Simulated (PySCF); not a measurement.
PySCF job for C2H7N2, SMILES NCC[NH] (connectivity only; charge and spin as stated), charge -1, multiplicity 1, PBE/def2-SVPD. Coordinates come from a PBE-D3(BJ)/def2-SVPD optimisation. The multiplicity is an assumed one; no other spin state was optimised. The isomer is the one that the SMILES or the coordinates give; other isomers of the formula were not compared. One conformer was computed; it need not be the lowest.

```python
import numpy as np
from pyscf import gto, scf, dft, lo
from pyscf.data import radii
from pyscf.prop.polarizability import rks as pol

mol = gto.M(
    atom='''
    N     1.89697077   -0.29034254   -0.51894695
    C     0.74137370   -0.19997036    0.28075792
    C    -0.63018680    0.08044008   -0.41984228
    N    -1.73876807    0.14476507    0.56267557
    H     2.07246992    0.64318594   -0.93113061
    H     0.73405315    0.60625902    1.12747329
    H     0.59307058   -1.16047362    0.84443368
    H    -0.82104899   -0.73354953   -1.15093230
    H    -0.50702355    1.02497643   -1.00369998
    H    -1.35225096    0.59985377    1.40628284
    H    -2.49381045    0.75597188    0.23597893
    ''',
    basis='def2-SVPD',
    charge=-1,
    spin=0,
    max_memory=1600,
    verbose=4,
)
mf = dft.RKS(mol, xc='pbe').density_fit(auxbasis='def2-universal-jkfit')
mf.grids.level = 3
mf.conv_tol = 1e-10
mf.max_cycle = 100
mf.kernel()
mf.analyze()

dm = mf.make_rdm1()
dma, dmb = (dm[0], dm[1]) if dm.ndim == 3 else (dm / 2, dm / 2)
S, Zs, sl = mol.intor('int1e_ovlp'), mol.atom_charges(), mol.aoslice_by_atom()[:, 2:]
def atom_sum(d, blocks=sl):
    return np.array([d[p0:p1].sum() for p0, p1 in blocks])
pop = {'Mulliken': (atom_sum(np.diag(dma @ S)), atom_sum(np.diag(dmb @ S)))}
for name, c in (('lowdin', lo.orth_ao(mol, 'lowdin', pre_orth_ao=None)), ('meta_lowdin', lo.orth_ao(mol, 'meta_lowdin'))):
    c = S @ c
    pop[name] = (atom_sum(np.diag(c.T @ dma @ c)), atom_sum(np.diag(c.T @ dmb @ c)))
orbo = mf.mo_coeff[:, mf.mo_occ > 0]
c = S @ lo.vec_lowdin(lo.iao.iao(mol, orbo), S)
ref = lo.iao.reference_mol(mol).aoslice_by_atom()[:, 2:]
pop['IAO'] = (atom_sum(np.diag(c.T @ dma @ c), ref), atom_sum(np.diag(c.T @ dmb @ c), ref))
for name, (a, b) in pop.items():
    print(name, 'charges', (Zs - a - b).round(4), 'spin', (a - b).round(4))
PS, RS = (dma + dmb) @ S, (dma - dmb) @ S
mayer = np.array([[(PS[a:b, c:d] * PS[c:d, a:b].T + RS[a:b, c:d] * RS[c:d, a:b].T).sum() for c, d in sl] for a, b in sl])
c = S @ lo.orth_ao(mol, 'lowdin', pre_orth_ao=None)
wa, wb = c.T @ dma @ c, c.T @ dmb @ c
wiberg = np.array([[2 * (wa[a:b, e:f]**2 + wb[a:b, e:f]**2).sum() for e, f in sl] for a, b in sl])
for i in range(mol.natm):
    for j in range(i):
        if max(mayer[i, j], wiberg[i, j]) > 0.1:
            print(f'bond order {mol.atom_symbol(j)}{j + 1}-{mol.atom_symbol(i)}{i + 1}: Mayer {mayer[i, j]:.3f}, Wiberg (Lowdin) {wiberg[i, j]:.3f}')
# multipoles about the centre of nuclear charge
Zn = np.array([gto.charge(mol.atom_pure_symbol(i)) for i in range(mol.natm)])
O = Zn @ mol.atom_coords() / Zn.sum()
R = mol.atom_coords() - O
with mol.with_common_orig(O):
    r, rr = mol.intor('int1e_r'), mol.intor('int1e_rr').reshape(3, 3, mol.nao, mol.nao)
dip = (Zs @ R - np.einsum('xij,ij->x', r, dma + dmb)) * 2.541746473
q2 = np.einsum('a,ax,ay->xy', Zs, R, R) - np.einsum('xyij,ij->xy', rr, dma + dmb)
quad = (1.5 * q2 - 0.5 * np.trace(q2) * np.eye(3)) * 1.3450342
print('dipole / D', dip.round(4), 'traceless quadrupole (Buckingham) / D A', quad.round(4))
# charges fitted to the electrostatic potential on shells of 1.4 to 2.0 van der Waals radii
rv = radii.VDW[Zn]
leb = dft.LebedevGrid.MakeAngularGrid(50)[:, :3]
pts = np.vstack([p for s in (1.4, 1.6, 1.8, 2.0) for i in range(mol.natm) for p in [mol.atom_coord(i) + s * rv[i] * leb]
                 for p in [p[(np.linalg.norm(p[:, None] - mol.atom_coords(), axis=2) >= s * rv - 1e-6).all(1)]]])
A = 1 / np.linalg.norm(pts[:, None] - mol.atom_coords(), axis=2)
V = A @ Zs - np.hstack([np.einsum('gij,ij->g', mol.intor('int1e_grids', grids=p), dma + dmb) for p in np.array_split(pts, 40)])
n = mol.natm
esp = np.linalg.solve(np.block([[A.T @ A, np.ones((n, 1))], [np.ones((1, n)), np.zeros((1, 1))]]), np.r_[A.T @ V, mol.charge])[:n]
print('ESP charges', esp.round(4))
p = pol.Polarizability(mf)
p.max_cycle_cphf = 60
try:
    alpha = p.polarizability()
except RuntimeError as err:
    print('polarisability failed:', err)
```

Program output:

```
PySCF version 2.14.0

[INPUT] verbose = 4
[INPUT] num. atoms = 11
[INPUT] num. electrons = 34
[INPUT] charge = -1
[INPUT] spin (= nelec alpha-beta = 2S) = 0
[INPUT] symmetry False subgroup None
[INPUT] Mole.unit = angstrom
[INPUT] Symbol           X                Y                Z      unit          X                Y                Z       unit  Magmom
[INPUT]  1 N      1.896970770000  -0.290342540000  -0.518946950000 AA    3.584755221605  -0.548667882911  -0.980667608678 Bohr   0.0
[INPUT]  2 C      0.741373700000  -0.199970360000   0.280757920000 AA    1.400993248955  -0.377889213431   0.530555576103 Bohr   0.0
[INPUT]  3 C     -0.630186800000   0.080440080000  -0.419842280000 AA   -1.190880459316   0.152009720638  -0.793386924713 Bohr   0.0
[INPUT]  4 N     -1.738768070000   0.144765070000   0.562675570000 AA   -3.285795446439   0.273566334703   1.063302724284 Bohr   0.0
[INPUT]  5 H      2.072469920000   0.643185940000  -0.931130610000 AA    3.916400550199   1.215445273771  -1.759581839099 Bohr   0.0
[INPUT]  6 H      0.734053150000   0.606259020000   1.127473290000 AA    1.387159414374   1.145663508347   2.130615730862 Bohr   0.0
[INPUT]  7 H      0.593070580000  -1.160473620000   0.844433680000 AA    1.120740968737  -2.192977316583   1.595748385559 Bohr   0.0
[INPUT]  8 H     -0.821048990000  -0.733549530000  -1.150932300000 AA   -1.551557725951  -1.386207710503  -2.174946834916 Bohr   0.0
[INPUT]  9 H     -0.507023550000   1.024976430000  -1.003699980000 AA   -0.958135648205   1.936924736834  -1.896718073431 Bohr   0.0
[INPUT] 10 H     -1.352250960000   0.599853770000   1.406282840000 AA   -2.555383966080   1.133559340088   2.657489421276 Bohr   0.0
[INPUT] 11 H     -2.493810450000   0.755971880000   0.235978930000 AA   -4.712618757078   1.428579811073   0.445935548868 Bohr   0.0

nuclear repulsion = 122.432352320028
number of shells = 60
number of NR pGTOs = 190
number of NR cGTOs = 136
basis = def2-SVPD
ecp = {}


[settings echo left out]
init E= -189.48901599657
  HOMO = -0.241640472478149  LUMO = -0.0181809752316333  gap/eV = 6.08064
cycle= 1 E= -189.308567629606  delta_E= 0.18  |g|= 0.814  |ddm|= 4.13
  HOMO = 0.191289331717489  LUMO = 0.210297667299595  gap/eV = 0.51724
cycle= 2 E= -184.765665713424  delta_E= 4.54  |g|= 2.69  |ddm|=  163
  HOMO = 0.0458527669382112  LUMO = 0.155797458853933  gap/eV = 2.99175
cycle= 3 E= -189.387775621825  delta_E= -4.62  |g|= 0.643  |ddm|=  161
  HOMO = 0.0513435229564561  LUMO = 0.152460224489943  gap/eV = 2.75153
cycle= 4 E= -189.49293643211  delta_E= -0.105  |g|= 0.22  |ddm|= 3.87
  HOMO = 0.0865133954250417  LUMO = 0.1374540619076  gap/eV = 1.38617
cycle= 5 E= -189.506260240718  delta_E= -0.0133  |g|= 0.0702  |ddm|= 2.14
  HOMO = 0.0864360109664952  LUMO = 0.142666444810559  gap/eV = 1.53011
cycle= 6 E= -189.507361845445  delta_E= -0.0011  |g|= 0.0292  |ddm|= 0.262
  HOMO = 0.0862766945331188  LUMO = 0.142497416280186  gap/eV = 1.52984
cycle= 7 E= -189.507549001694  delta_E= -0.000187  |g|= 0.00953  |ddm|= 0.0826
  HOMO = 0.0858306685056283  LUMO = 0.142374283119907  gap/eV = 1.53863
cycle= 8 E= -189.507569376243  delta_E= -2.04e-05  |g|= 0.00233  |ddm|= 0.0599
  HOMO = 0.0859037449901265  LUMO = 0.142347708282086  gap/eV = 1.53592
cycle= 9 E= -189.507570505739  delta_E= -1.13e-06  |g|= 0.000891  |ddm|= 0.0129
  HOMO = 0.0858827754682658  LUMO = 0.142355889154823  gap/eV = 1.53671
cycle= 10 E= -189.507570688512  delta_E= -1.83e-07  |g|= 0.00014  |ddm|= 0.00237
  HOMO = 0.0858926651764853  LUMO = 0.142355299801458  gap/eV = 1.53643
cycle= 11 E= -189.507570693731  delta_E= -5.22e-09  |g|= 3.2e-05  |ddm|= 0.000664
  HOMO = 0.0858932866558231  LUMO = 0.142355361412756  gap/eV = 1.53641
cycle= 12 E= -189.507570694019  delta_E= -2.88e-10  |g|= 1.12e-05  |ddm|= 0.000197
  HOMO = 0.0858915736105028  LUMO = 0.14235594262722  gap/eV = 1.53647
cycle= 13 E= -189.507570694054  delta_E= -3.44e-11  |g|= 4.33e-06  |ddm|= 0.000192
  HOMO = 0.0858934056656415  LUMO = 0.142355915051652  gap/eV = 1.53642
Extra cycle  E= -189.507570694017  delta_E= 3.68e-11  |g|= 1.24e-05  |ddm|= 0.000174
converged SCF energy = -189.507570694017
**** SCF Summaries ****
Total Energy =                        -189.507570694016749
Nuclear Repulsion Energy =             122.432352320027590
One-electron Energy =                 -504.839715122561074
Two-electron Energy =                  192.899792108516721
Two-electron Coulomb Energy =          220.026859796582613
DFT Exchange-Correlation Energy =      -27.127067688065882
HOMO-LUMO gap [eV] =                     1.536423138560617
**** MO energy ****
MO #1   energy= -13.8252855797705  occ= 2
MO #2   energy= -13.6909062928395  occ= 2
MO #3   energy= -9.73412179584315  occ= 2
MO #4   energy= -9.71276375485193  occ= 2
MO #5   energy= -0.628226780254073 occ= 2
MO #6   energy= -0.5195996415417   occ= 2
MO #7   energy= -0.409144876722083 occ= 2
MO #8   energy= -0.323539736454864 occ= 2
MO #9   energy= -0.257622224203374 occ= 2
[...]
MO #128 energy= 3.01745065230722   occ= 0
MO #129 energy= 3.07116109704375   occ= 0
MO #130 energy= 3.12725990392637   occ= 0
MO #131 energy= 3.20104796739907   occ= 0
MO #132 energy= 3.28831033464283   occ= 0
MO #133 energy= 3.34013753557479   occ= 0
MO #134 energy= 3.41292422784631   occ= 0
MO #135 energy= 3.62218642641942   occ= 0
MO #136 energy= 3.65107881407241   occ= 0
 ** Mulliken pop on meta-lowdin orthogonal AOs  **
 ** Mulliken pop  **
pop of  0 N 1s            1.99989
pop of  0 N 2s            1.50103
pop of  0 N 3s            0.02555
pop of  0 N 4s            0.00407
pop of  0 N 2px           1.39971
pop of  0 N 2py           1.37705
pop of  0 N 2pz           1.43378
pop of  0 N 3px           0.01009
pop of  0 N 3py           0.00741
pop of  0 N 3pz           0.01073
pop of  0 N 3dxy          0.00100
pop of  0 N 3dyz          0.00088
pop of  0 N 3dz^2         0.00068
pop of  0 N 3dxz          0.00139
pop of  0 N 3dx2-y2       0.00134
pop of  0 N 4dxy          0.00070
pop of  0 N 4dyz          0.00086
pop of  0 N 4dz^2         0.00130
pop of  0 N 4dxz          0.00026
pop of  0 N 4dx2-y2       0.00105
pop of  1 C 1s            1.99984
pop of  1 C 2s            0.99041
pop of  1 C 3s            0.00428
pop of  1 C 4s            0.00605
pop of  1 C 2px           0.95702
pop of  1 C 2py           1.06583
pop of  1 C 2pz           1.00951
pop of  1 C 3px           0.00686
pop of  1 C 3py           0.00441
pop of  1 C 3pz           0.00411
pop of  1 C 3dxy          0.00437
pop of  1 C 3dyz          0.00317
pop of  1 C 3dz^2         0.00744
pop of  1 C 3dxz          0.00306
pop of  1 C 3dx2-y2       0.00384
pop of  1 C 4dxy          0.00263
pop of  1 C 4dyz          0.00258
pop of  1 C 4dz^2         0.00536
pop of  1 C 4dxz          0.00190
pop of  1 C 4dx2-y2       0.00323
pop of  2 C 1s            1.99983
pop of  2 C 2s            1.03752
pop of  2 C 3s            0.00959
pop of  2 C 4s            0.01866
pop of  2 C 2px           0.95961
pop of  2 C 2py           1.09047
pop of  2 C 2pz           0.99430
pop of  2 C 3px           0.00258
pop of  2 C 3py           0.00402
pop of  2 C 3pz           0.00372
pop of  2 C 3dxy          0.00257
pop of  2 C 3dyz          0.00277
pop of  2 C 3dz^2         0.00045
pop of  2 C 3dxz          0.00219
pop of  2 C 3dx2-y2       0.00135
pop of  2 C 4dxy          0.00171
pop of  2 C 4dyz          0.00206
pop of  2 C 4dz^2         0.00074
pop of  2 C 4dxz          0.00067
pop of  2 C 4dx2-y2       0.00106
pop of  3 N 1s            1.99989
pop of  3 N 2s            1.35988
pop of  3 N 3s            0.01017
pop of  3 N 4s            0.00273
pop of  3 N 2px           1.23607
pop of  3 N 2py           1.64240
pop of  3 N 2pz           1.22016
pop of  3 N 3px           0.00442
pop of  3 N 3py           0.00866
pop of  3 N 3pz           0.00363
pop of  3 N 3dxy          0.00124
pop of  3 N 3dyz          0.00161
pop of  3 N 3dz^2         0.00080
pop of  3 N 3dxz          0.00052
pop of  3 N 3dx2-y2       0.00231
pop of  3 N 4dxy          0.00152
pop of  3 N 4dyz          0.00091
pop of  3 N 4dz^2         0.00089
pop of  3 N 4dxz          0.00159
pop of  3 N 4dx2-y2       0.00065
pop of  4 H 1s            0.86689
pop of  4 H 2s            0.00486
pop of  4 H 2px           0.00953
pop of  4 H 2py           0.00795
pop of  4 H 2pz           0.01324
pop of  4 H 3px           0.00564
pop of  4 H 3py           0.00824
pop of  4 H 3pz           0.00933
pop of  5 H 1s            1.02821
pop of  5 H 2s            0.00405
pop of  5 H 2px           0.00269
pop of  5 H 2py           0.00047
pop of  5 H 2pz           0.00189
pop of  5 H 3px           0.00265
pop of  5 H 3py           0.00250
pop of  5 H 3pz           0.00368
pop of  6 H 1s            0.94370
pop of  6 H 2s            0.00487
pop of  6 H 2px           0.00182
pop of  6 H 2py           0.00054
pop of  6 H 2pz           0.00058
pop of  6 H 3px           0.00353
pop of  6 H 3py           0.00062
pop of  6 H 3pz           0.00162
pop of  7 H 1s            0.91698
pop of  7 H 2s            0.00891
pop of  7 H 2px           0.00121
pop of  7 H 2py           0.00051
pop of  7 H 2pz           0.00204
pop of  7 H 3px           0.00155
pop of  7 H 3py           0.00067
pop of  7 H 3pz           0.00390
pop of  8 H 1s            0.94337
pop of  8 H 2s            0.00794
pop of  8 H 2px           0.00100
pop of  8 H 2py           0.00046
pop of  8 H 2pz           0.00180
pop of  8 H 3px           0.00076
pop of  8 H 3py           0.00071
pop of  8 H 3pz           0.00268
pop of  9 H 1s            0.81145
pop of  9 H 2s            0.00762
pop of  9 H 2px           0.00209
pop of  9 H 2py           0.00840
pop of  9 H 2pz           0.00186
pop of  9 H 3px           0.00205
pop of  9 H 3py           0.00531
pop of  9 H 3pz           0.00175
pop of  10 H 1s           0.80968
pop of  10 H 2s           0.00632
pop of  10 H 2px          0.00225
pop of  10 H 2py          0.00884
pop of  10 H 2pz          0.00135
pop of  10 H 3px          0.00077
pop of  10 H 3py          0.00524
pop of  10 H 3pz          0.00085
 [note: PySCF takes these on meta-Lowdin orbitals]
 ** Mulliken atomic charges  **
charge of    0N =     -0.77876
charge of    1C =     -0.08588
charge of    2C =     -0.13587
charge of    3N =     -0.50005
charge of    4H =      0.07432
charge of    5H =     -0.04614
charge of    6H =      0.04272
charge of    7H =      0.06423
charge of    8H =      0.04127
charge of    9H =      0.15947
charge of   10H =      0.16469

WARN: System has nonzero charge -1; the dipole moment is origin-dependent.
Location of origin: [0. 0. 0.]

Dipole moment(X, Y, Z, Debye): -5.42951,  2.55775,  1.04713
Mulliken charges [-0.4241 -0.0203 -0.0358 -0.3046 -0.1278 -0.0687 -0.0499 -0.0082 -0.0287
  0.0923 -0.0242] spin [0. 0. 0. 0. 0. 0. 0. 0. 0. 0. 0.]
lowdin charges [-0.0918 -0.3418 -0.1299  0.0823 -0.2493 -0.0414 -0.0251 -0.0172 -0.0165
 -0.0868 -0.0824] spin [0. 0. 0. 0. 0. 0. 0. 0. 0. 0. 0.]
meta_lowdin charges [-0.7788 -0.0859 -0.1359 -0.5001  0.0743 -0.0461  0.0427  0.0642  0.0413
  0.1595  0.1647] spin [0. 0. 0. 0. 0. 0. 0. 0. 0. 0. 0.]
IAO charges [-0.9344 -0.0985 -0.1875 -0.6098  0.1564 -0.0242  0.0808  0.1092  0.0783
  0.2121  0.2175] spin [0. 0. 0. 0. 0. 0. 0. 0. 0. 0. 0.]
bond order N1-C2: Mayer 1.040, Wiberg (Lowdin) 1.950
bond order N1-C3: Mayer 0.406, Wiberg (Lowdin) 0.245
bond order C2-C3: Mayer 1.190, Wiberg (Lowdin) 1.121
bond order C2-N4: Mayer 0.090, Wiberg (Lowdin) 0.198
bond order C3-N4: Mayer 0.712, Wiberg (Lowdin) 1.453
bond order N1-H5: Mayer 0.821, Wiberg (Lowdin) 1.406
bond order C2-H5: Mayer 0.154, Wiberg (Lowdin) 0.319
bond order N1-H6: Mayer 0.110, Wiberg (Lowdin) 0.201
bond order C2-H6: Mayer 0.944, Wiberg (Lowdin) 0.817
bond order C3-H6: Mayer 0.244, Wiberg (Lowdin) 0.180
bond order N1-H7: Mayer 0.030, Wiberg (Lowdin) 0.203
bond order C2-H7: Mayer 0.933, Wiberg (Lowdin) 0.855
bond order C3-H7: Mayer 0.139, Wiberg (Lowdin) 0.168
bond order H6-H7: Mayer 0.038, Wiberg (Lowdin) 0.133
bond order C2-H8: Mayer 0.075, Wiberg (Lowdin) 0.161
bond order C3-H8: Mayer 0.980, Wiberg (Lowdin) 0.867
bond order N4-H8: Mayer 0.067, Wiberg (Lowdin) 0.162
bond order C2-H9: Mayer 0.105, Wiberg (Lowdin) 0.162
bond order C3-H9: Mayer 0.980, Wiberg (Lowdin) 0.858
bond order N4-H9: Mayer 0.086, Wiberg (Lowdin) 0.156
bond order H8-H9: Mayer 0.021, Wiberg (Lowdin) 0.140
bond order C3-H10: Mayer 0.078, Wiberg (Lowdin) 0.191
bond order N4-H10: Mayer 0.827, Wiberg (Lowdin) 1.111
bond order C3-H11: Mayer 0.093, Wiberg (Lowdin) 0.195
bond order N4-H11: Mayer 0.925, Wiberg (Lowdin) 1.166
bond order H10-H11: Mayer 0.036, Wiberg (Lowdin) 0.169
dipole / D [-5.4295  2.5577  1.0471] traceless quadrupole (Buckingham) / D A [[-15.7311   2.2001   6.6565]
 [  2.2001   9.9381  -1.4589]
 [  6.6565  -1.4589   5.793 ]]
ESP charges [-1.2564  0.6365  0.2772 -0.9531  0.2388 -0.2337 -0.0764 -0.0663 -0.1136
  0.2253  0.3218]
Isotropic polarizability 76.0340555336
Polarizability anisotropy 22.4626392044
```

The calculation finished and met its thresholds.

Cost: about 25 core-seconds (a rough figure).
